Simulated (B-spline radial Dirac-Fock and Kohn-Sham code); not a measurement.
# X-ray lines that fill the M5 vacancy in Cf⁴⁺

System: californium as Cf⁴⁺ in the configuration [Rn] 5f8.

Input file task.json (cfg lists n, l and occupation; rrms is the nuclear radius in fm):

```json
{"items": [{
  "Z": 98,
  "q": 4,
  "cfg": [[1, 0, 2], [2, 0, 2], [2, 1, 6], [3, 0, 2], [3, 1, 6], [3, 2, 10], [4, 0, 2], [4, 1, 6], [4, 2, 10], [4, 3, 14], [5, 0, 2], [5, 1, 6], [5, 2, 10], [5, 3, 8], [6, 0, 2], [6, 1, 6]],
  "A": 251,
  "rrms": 5.8435,
  "do": ["binding", "quiet", "decay"],
  "holes": ["K", "L1", "L2", "L3", "M1", "M2", "M3", "M4", "M5", "N1", "N2", "N3", "N4", "N5", "N6", "N7"]
}]}
```

Run with: `python xray_run.py task.json out`

Method: independent-particle rates on relativistic LDA orbitals of the hole state (multipoles up to L = 3, Coulomb Auger matrix elements, transition energies from Dirac-Fock). Computed with a radial finite-basis atomic code.

```tsv
line	multipole	energy (eV)	rate (s⁻¹)	share (%)
Mζ1 (M5-N3)	E1	2952.5	9.87e+12	2.56
Mα2 (M5-N6)	E1	3711.3	1.70e+13	4.40
Mα1 (M5-N7)	E1	3727.1	3.33e+14	86.3
M5-O3	E1	3991.3	2.42e+12	0.627
M5-P3	E1	4238.2	4.33e+11	0.112
M5-O6	E1	4250.2	1.12e+12	0.290
M5-O7	E1	4252.0	2.19e+13	5.67
```

The listed lines hold 100.0 % of the radiative rate. The radiative width is 0.254 eV in the length form and 0.255 eV in the velocity form; the two differ because the transition energies are not eigenvalue differences of the potential that gave the orbitals.
